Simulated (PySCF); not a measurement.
Method: geometry from GFN2-xTB, PBE0/pcSseg-1 with gauge-including orbitals, in PySCF (equivalent nuclei averaged, no solvent, one computed conformer, no relativistic terms).

References, each an isolated molecule treated in the same way: 1H and 13C against TMS. Shifts are as computed. Against solution values, carbons near 30 ppm lie about +3 ppm off and those near 130 ppm about +5 ppm; carbons on Cl a further +6 ppm. Of 1211 compounds with measured shifts, 218 miss one by over three times the rms of a fit or turn the order of signals round; such compounds aren't used in these exercises. Carbons bonded to Cl come out too deshielded.

(1) Order these molecules by the shift of their most deshielded carbon, lowest δ first.
A. C=CCCC
B. CC(=O)[SiH2][SiH3]
C. C/N=C\C1=C[C@@H]2C=C[C@H]12
D. CC=C(C)C
E. C[C@@H]1C[C@@H]1C

(2) Order these molecules by the shift of their most shielded carbon, lowest δ first.
A. C/N=C\C1=C[C@@H]2C=C[C@H]12
B. C=CCCC
C. C[C@@H]1C[C@@H]1C

(3) How many 13C and 1H signals does each give (equivalence by symmetry and fast rotation, but not about amide C–N or C=N bonds)? `CC=C(C)C`, `C=CC(=C)C(=C)C(Cl)Cl`, `C/N=C\C1=C[C@@H]2C=C[C@H]12`, `C=CCCC`, `C[C@@H]1C[C@@H]1C`, `CC(=O)[SiH2][SiH3]`

Results:

(1) E (15.7 ppm, methyl carbon), D (138.1 ppm, fully substituted alkene carbon), A (148.9 ppm, alkene CH), C (162.4 ppm, C=N carbon), B (244.8 ppm, carbonyl carbon).

(2) C (12.8 ppm, three-membered-ring carbon), B (17.3 ppm, methyl carbon), A (44.6 ppm, methyl carbon bonded to N).

(3) CC=C(C)C: 5 C, 4 H; C=CC(=C)C(=C)C(Cl)Cl: 7 C, 8 H; C/N=C\C1=C[C@@H]2C=C[C@H]12: 8 C, 7 H; C=CCCC: 5 C, 6 H; C[C@@H]1C[C@@H]1C: 3 C, 4 H; CC(=O)[SiH2][SiH3]: 2 C, 3 H.

Run times: 6 timed runs behind this (PBE0/pcSseg-1 NMR shielding; inputs of 13 to 18 atoms) needed 9.7 s to 1.9 min of wall time each (median 13 s), on one thread (processor not recorded).
